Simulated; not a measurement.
Values are calculated unless marked as measured or tabulated.
Mn II, 24 electrons, occupied as [Ar] 3d5 4s1. Code: a radial shooting solver on a logarithmic mesh with Libxc functionals. Model: scalar-relativistic Kohn-Sham, PBE, spin-unpolarised, spherical densities, point nucleus.

Local quantities along the radius. ELF = 1/(1 + alpha^2) is the electron localisation function; alpha = (tau - tau_W)/tau_unif compares the Pauli kinetic energy density with that of the uniform gas; 4 pi r^2 rho is in e/bohr; s = |grad rho|/(2 (3 pi^2)^(1/3) rho^(4/3)) is the reduced gradient; r v_xc is r times the local exchange-correlation potential (hartree bohr). tau is taken from the large components.

| r (bohr) | ELF | alpha | 4 pi r^2 rho | s | r v_xc |
|---|---|---|---|---|---|
| 0.002014 | 1.000 | 0.01560 | 0.5434 | 0.4906 | -0.08183 |
| 0.002308 | 1.000 | 0.01566 | 0.6996 | 0.4780 | -0.08733 |
| 0.002623 | 1.000 | 0.01580 | 0.8858 | 0.4681 | -0.09332 |
| 0.003005 | 1.000 | 0.01601 | 1.135 | 0.4596 | -0.1006 |
| 0.003443 | 1.000 | 0.01632 | 1.451 | 0.4528 | -0.1090 |
| 0.003944 | 1.000 | 0.01674 | 1.849 | 0.4477 | -0.1185 |
| 0.004483 | 1.000 | 0.01724 | 2.315 | 0.4444 | -0.1286 |
| 0.005136 | 1.000 | 0.01791 | 2.928 | 0.4424 | -0.1407 |
| 0.005884 | 1.000 | 0.01875 | 3.685 | 0.4419 | -0.1543 |
| 0.006741 | 1.000 | 0.01979 | 4.613 | 0.4429 | -0.1694 |
| 0.007662 | 1.000 | 0.02101 | 5.666 | 0.4453 | -0.1851 |
| 0.008778 | 0.999 | 0.02262 | 7.002 | 0.4495 | -0.2035 |
| 0.01006 | 0.999 | 0.02465 | 8.583 | 0.4553 | -0.2237 |
| 0.01143 | 0.999 | 0.02706 | 10.31 | 0.4626 | -0.2444 |
| 0.0131 | 0.999 | 0.03033 | 12.40 | 0.4724 | -0.2680 |
| 0.015 | 0.999 | 0.03458 | 14.73 | 0.4845 | -0.2933 |
| 0.01719 | 0.998 | 0.04021 | 17.27 | 0.4993 | -0.3199 |
| 0.01954 | 0.998 | 0.04730 | 19.77 | 0.5161 | -0.3459 |
| 0.02238 | 0.997 | 0.05759 | 22.44 | 0.5373 | -0.3742 |
| 0.02564 | 0.995 | 0.07213 | 24.98 | 0.5626 | -0.4025 |
| 0.02938 | 0.991 | 0.09321 | 27.20 | 0.5923 | -0.4299 |
| 0.03339 | 0.985 | 0.1224 | 28.81 | 0.6247 | -0.4541 |
| 0.03825 | 0.972 | 0.1694 | 29.84 | 0.6634 | -0.4772 |
| 0.04383 | 0.944 | 0.2431 | 30.04 | 0.7055 | -0.4965 |
| 0.05021 | 0.885 | 0.3604 | 29.38 | 0.7470 | -0.5113 |
| 0.05707 | 0.779 | 0.5321 | 28.10 | 0.7783 | -0.5211 |
| 0.06538 | 0.608 | 0.8023 | 26.33 | 0.7891 | -0.5276 |
| 0.07491 | 0.428 | 1.155 | 24.57 | 0.7565 | -0.5309 |
| 0.08514 | 0.315 | 1.476 | 23.43 | 0.6715 | -0.5326 |
| 0.09754 | 0.274 | 1.626 | 23.22 | 0.5347 | -0.5413 |
| 0.1117 | 0.315 | 1.476 | 24.30 | 0.3979 | -0.5765 |
| 0.128 | 0.431 | 1.148 | 26.56 | 0.3128 | -0.6432 |
| 0.1455 | 0.580 | 0.8508 | 29.27 | 0.2939 | -0.7157 |
| 0.1667 | 0.716 | 0.6292 | 31.88 | 0.3251 | -0.7856 |
| 0.191 | 0.798 | 0.5029 | 33.18 | 0.3910 | -0.8390 |
| 0.2188 | 0.830 | 0.4520 | 32.36 | 0.4813 | -0.8698 |
| 0.2487 | 0.818 | 0.4711 | 29.44 | 0.5848 | -0.8738 |
| 0.2849 | 0.736 | 0.5985 | 24.60 | 0.7085 | -0.8500 |
| 0.3264 | 0.528 | 0.9457 | 19.17 | 0.8170 | -0.8036 |
| 0.371 | 0.282 | 1.597 | 14.83 | 0.8284 | -0.7514 |
| 0.4251 | 0.159 | 2.296 | 12.11 | 0.6420 | -0.6908 |
| 0.487 | 0.192 | 2.054 | 11.64 | 0.3537 | -0.7243 |
| 0.5579 | 0.383 | 1.270 | 12.78 | 0.2167 | -0.8587 |
| 0.6341 | 0.614 | 0.7933 | 14.20 | 0.2395 | -0.9562 |
| 0.7265 | 0.749 | 0.5793 | 14.95 | 0.3330 | -1.033 |
| 0.8323 | 0.787 | 0.5210 | 14.27 | 0.4503 | -1.066 |
| 0.9536 | 0.766 | 0.5528 | 12.24 | 0.5809 | -1.056 |
| 1.084 | 0.697 | 0.6590 | 9.664 | 0.7171 | -1.012 |
| 1.242 | 0.563 | 0.8809 | 6.895 | 0.8747 | -0.9386 |
| 1.423 | 0.385 | 1.264 | 4.603 | 1.032 | -0.8534 |
| 1.63 | 0.232 | 1.821 | 2.978 | 1.156 | -0.7738 |
| 1.852 | 0.153 | 2.355 | 1.996 | 1.215 | -0.7142 |
| 2.122 | 0.128 | 2.615 | 1.359 | 1.232 | -0.6705 |
| 2.431 | 0.143 | 2.445 | 0.9583 | 1.280 | -0.6431 |
| 2.763 | 0.184 | 2.106 | 0.6885 | 1.426 | -0.6151 |
| 3.166 | 0.237 | 1.793 | 0.4614 | 1.732 | -0.5656 |
| 3.627 | 0.276 | 1.618 | 0.2827 | 2.238 | -0.5038 |
| 4.156 | 0.283 | 1.592 | 0.1539 | 3.039 | -0.4537 |
| 4.723 | 0.253 | 1.720 | 0.07617 | 4.256 | -0.4172 |
| 5.411 | 0.186 | 2.092 | 0.03052 | 6.461 | -0.3640 |
| 6.2 | 0.105 | 2.915 | 0.009977 | 10.49 | -0.2848 |
| 7.103 | 0.043 | 4.728 | 0.002580 | 18.35 | -0.1974 |
| 8.073 | 0.013 | 8.685 | 0.0005684 | 33.46 | -0.1262 |

On this mesh the ELF has minima near r = 0.098, 0.43, 2.1 bohr, which separate the shells, and maxima near 0.22 (0.83), 0.83 (0.79), 4.2 (0.28).

Run time: the calculation behind this took 0.11 s of wall time on one thread of Arm Neoverse N1. The host was shared, so the time is rough.
